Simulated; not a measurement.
`COB(F)OC` + `[F][ZnH]` → `COB(F)F` + `C[O][ZnH]`  (redistribution)

Gas-phase electronic energies from the program, PBE0-D4/def2-TZVP geometries. CBS: MP2 limit from def2 TZ/QZ plus the TZ coupled-cluster correction, frozen cores. Scalar relativity is left out up to krypton. One conformer a species, not always the lowest.

`COB(F)OC`:

Z-matrix (Å, degrees):
```
C
O 1 1.414
H 1 1.093 2 111.2
H 1 1.090 2 107.4 3 119.5
H 1 1.093 2 111.2 3 -121.1
B 2 1.349 1 120.4 3 60.8
O 6 1.353 2 121.5 1 -0.0
F 6 1.335 2 117.2 1 -180.0
C 7 1.414 6 122.6 2 -180.0
H 9 1.091 7 111.8 6 -0.4
H 9 1.092 7 108.9 6 -121.2
H 9 1.092 7 108.9 6 120.4
```

`[F][ZnH]`:

```xyz
3

F    -0.925    1.373   -0.210
Zn    0.045   -0.067    0.010
H     0.880   -1.306    0.199
```

`COB(F)F`:

Cartesian coordinates in Å:
```
C -0.568 0.715 -0.598
O 0.668 0.304 -0.039
B 0.792 -0.799 0.707
F 1.978 -1.117 1.193
F -0.228 -1.602 0.987
H -0.805 1.711 -0.223
H -0.460 0.761 -1.683
H -1.377 0.028 -0.343
```

`C[O][ZnH]`:

```xyz
7

C    -0.885    0.418   -0.379
O     0.279   -0.324   -0.583
Zn    1.563   -0.771    0.551
H    -1.432    0.493   -1.326
H    -0.682    1.443   -0.038
H    -1.562   -0.046    0.352
H     2.719   -1.213    1.422
```

```json
{"species": "`COB(F)OC`", "HF/def2-TZVPP energy (Eh)": "-353.38861"}
{"species": "`[F][ZnH]`", "HF/def2-TZVPP energy (Eh)": "-1877.88659"}
{"species": "`COB(F)F`", "HF/def2-TZVPP energy (Eh)": "-338.36788"}
{"species": "`C[O][ZnH]`", "HF/def2-TZVPP energy (Eh)": "-1892.89340"}
```

Task: Work out ΔE.

Result: ΔE = (-338.36788) + (-1892.89340) − (-353.38861) − (-1877.88659) = 0.01392 Eh = +8.7 kcal/mol. CCSD(T)/CBS gives +8.9 kcal/mol.

Largest T1 diagnostic among the species: 0.018.

In def2-TZVPP, CCSD(T) changes the Hartree–Fock value by −1.0 kcal/mol (the triples alone add −0.2 kcal/mol) and MP2 changes it by −1.4 kcal/mol. Leaving LDA and LC-ωPBE aside and taking each functional with its dispersion term where it has one, the values, not all of them listed here, spread over 1.2 kcal/mol, from B2PLYP to ωB97X-V.

Wall times of runs on species here (3 to 12 atoms): LC-wPBE/def2-TZVPP single point (2 runs), 0.91 to 1.7 s each on 2 threads; PBE0-D4/def2-TZVPP single point (4 runs), 0.81 to 2.8 s each on 2 to 4 threads; wB97X-V/def2-TZVPP single point (4 runs), 2 to 8 s each on 2 to 4 threads; PBE0-D4/def2-TZVP relaxation (4 runs), 4.9 to 98 s each on 2 to 4 threads; PBE0-D4/def2-TZVP vibrational analysis (4 runs), 9.5 s to 3.6 min each on 2 to 4 threads; CCSD(T)/def2-TZVPP single point (2 runs), 1.9 to 3.6 min each on 2 to 4 threads. The processor was AMD EPYC 7R13 (where recorded). Some hosts were shared, and the program was a development build.
